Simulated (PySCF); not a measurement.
A PySCF script (with the pyscf-properties extension) for the NMR shieldings of `CC(C)S[C@@H]1C[Si@H]1C(F)F`, C6H12F2SSi, on a GFN2-xTB geometry:

```python
import basis_set_exchange as bse
import numpy as np
from pyscf import gto, dft
from pyscf.prop import nmr

atoms = """
C     2.406062    0.680295    0.533304
C     2.190786   -0.739852    0.042108
C     2.278726   -0.852807   -1.470481
S     0.599796   -1.435604    0.671190
C    -0.619017   -0.270881    0.053036
C    -0.955264    0.945651    0.945006
Si   -2.350080   -0.306742    0.805813
C    -3.763957    0.164952   -0.421863
F    -4.859408    0.584872    0.269920
F    -3.384278    1.207871   -1.209040
H     2.310791    0.728436    1.615661
H     1.679869    1.355265    0.086370
H     3.403759    1.017837    0.257928
H     2.921446   -1.409632    0.504004
H     2.074236   -1.872099   -1.789476
H     1.565535   -0.187185   -1.952542
H     3.277752   -0.577105   -1.803114
H    -0.476327   -0.076762   -1.002589
H    -0.399084    1.001074    1.870146
H    -1.004242    1.903811    0.441699
H    -2.800961   -1.207909    1.843786
H    -4.106553   -0.634101   -1.093284
"""
names = dict.fromkeys(["C", "S", "Si", "F", "H"], "pcSseg-1")
basis = {el: gto.basis.parse(bse.get_basis(n, elements=[el], fmt="nwchem")) for el, n in names.items()}
mol = gto.M(atom=atoms, basis=basis, charge=0, verbose=0)
mf = dft.RKS(mol, xc="PBE0")
mf.grids.level = 2
mf.grids.alignment = dft.numint.BLKSIZE   # the property module wants whole blocks of grid points
mf.conv_tol = 1e-9
mf.kernel()

calc = nmr.RKS(mf)   # GIAO
C = mf.mo_coeff
Co = C[:, mf.mo_occ > 0]
resp = mf.gen_response(singlet=True, hermi=2)
def vind(x):   # induced exchange potential for any number of trial vectors
    d = np.einsum("pi,xij,qj->xpq", C, 2 * x.reshape(-1, C.shape[1], Co.shape[1]), Co, optimize=True)
    return np.einsum("xpq,pi,qj->xij", resp(d - d.transpose(0, 2, 1)), C, Co, optimize=True).ravel()
mo1, _ = nmr.rhf.solve_mo1(calc, with_cphf=vind)
sigma = calc.kernel(mo1)
for i, s in enumerate(sigma):   # ppm
    print("%2d %-2s %9.2f" % (i, mol.atom_pure_symbol(i), np.trace(s) / 3))
```

Q: Give the expected output.

A: 
```
 0 C     159.89
 1 C     141.01
 2 C     163.10
 3 S     406.74
 4 C     174.82
 5 C     171.99
 6 Si    466.26
 7 C      62.86
 8 F     320.58
 9 F     324.13
10 H      30.07
11 H      29.99
12 H      30.28
13 H      28.99
14 H      30.24
15 H      30.12
16 H      30.34
17 H      29.33
18 H      30.78
19 H      29.90
20 H      28.41
21 H      25.17
```

These numbers come from an equivalent density-fitted implementation of the same equations, which agrees with the script to about 0.01 ppm for H and up to a few tenths of a ppm for heavy atoms, so last digits may differ.

Q: Turn these shieldings into chemical shifts. Referencing at the same level of theory: 13C (186.93 ppm), 29Si (349.16 ppm), 1H (31.72 ppm) vs TMS; 33S (503.73 ppm) against CS2; 19F (170.95 ppm) vs CFCl3.

A: Averaging equivalent atoms: C 7: 124.1; C 1: 45.9; C 0: 27.0; C 2: 23.8; C 5: 14.9; C 4: 12.1; S 3: 97; Si 6: -117.1; F 8: -149.6; F 9: -153.2; H 21: 6.55; H 20: 3.31; H 13: 2.73; H 17: 2.39; H 19: 1.81; H 10/11/12: 1.60; H 14/15/16: 1.48; H 18: 0.94 ppm. Unscaled 19F shifts against computed CFCl3 carry errors that often reach 10 to 50 ppm.

Size and cost of the density-fitted run: 244 basis functions, 110 s wall time on 1 thread of an Arm Neoverse N1, shared host; peak memory 1.1 GiB.
